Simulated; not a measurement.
All-electron atom: the berkelium ion Bk3+ in [Rn] 5f7 6d1 (not the ground configuration).

Calculated with a radial shooting solver on a logarithmic mesh with Libxc functionals: Dirac Kohn-Sham, PBEsol, spin-unpolarised, spherical densities, point nucleus; open shells are shared between the two j in proportion to 2j + 1.

Energy parts (eV):
part                       energy
total                  -876737.45
kinetic                1111818.61
electron-nucleus      -2295602.04
Hartree                 321202.14
exchange-correlation    -14156.16

Orbitals (lengths in bohr, moments of r in powers of bohr; <r^-3> diverges for s and p1/2):
orbital  occ.  eigenvalue (eV)  <r^-3>
1s1/2       2        -132003.0       -
2s1/2       2        -25187.33       -
2p1/2       2        -24319.13       -
2p3/2       4        -19319.26   42890
3s1/2       2        -6489.619       -
3p1/2       2        -6096.897       -
3p3/2       4        -4928.739   10890
3d3/2       4        -4323.893    1949
3d5/2       6        -4094.658    1451
4s1/2       2        -1728.671       -
4p1/2       2        -1549.449       -
4p3/2       4        -1236.662    2959
4d3/2       4        -956.7279   502.9
4d5/2       6        -900.3975   363.7
4f5/2       6        -531.6118   92.82
4f7/2       8        -516.2813   86.23
5s1/2       2        -419.0014       -
5p1/2       2        -346.6806       -
5p3/2       4        -267.6021   744.9
5d3/2       4        -162.4352   107.7
5d5/2       6        -150.6005   76.64
6s1/2       2         -85.7717       -
6p1/2       2         -63.7844       -
6p3/2       4         -50.1137   123.1
5f5/2       3         -36.8336   10.60
5f7/2       4         -35.1650   9.613
6d3/2     0.4         -25.4620   10.71
6d5/2     0.6         -24.3069   7.455

The highest occupied level is 6d5/2 at -24.307 eV. The density falls to 0.001 e/bohr^3 at r = 3.64 bohr.

Cost: the calculation behind this took 0.26 s on one thread (processor not recorded).
